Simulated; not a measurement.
Ni III, 26 electrons, occupied as [Ar] 3d8. Method: Dirac Kohn-Sham, LDA (Slater exchange, Perdew-Wang correlation), spin-unpolarised, spherical densities, finite nucleus; open shells fill j = l - 1/2 first; Fermi nuclear charge, rms radius 3.7757 fm; computed with a radial shooting solver on a logarithmic mesh with Libxc functionals.

X-ray form factor f0, the Fourier transform of the density (f0(0) = 26):

sin(theta)/lambda (1/angstrom)  f0 (electrons)
0.05                                    25.711
0.1                                     24.888
0.15                                    23.642
0.2                                     22.118
0.25                                    20.454
0.3                                     18.765
0.4                                     15.602
0.5                                     12.966
0.6                                     10.924
0.8                                      8.327
1                                        6.959
1.25                                     5.938
1.5                                      5.117
2                                        3.635

Cost: the run behind this took 0.1 s of wall time on one thread of Intel Xeon Platinum 8488C. The host was shared with other jobs, which can slow a run.
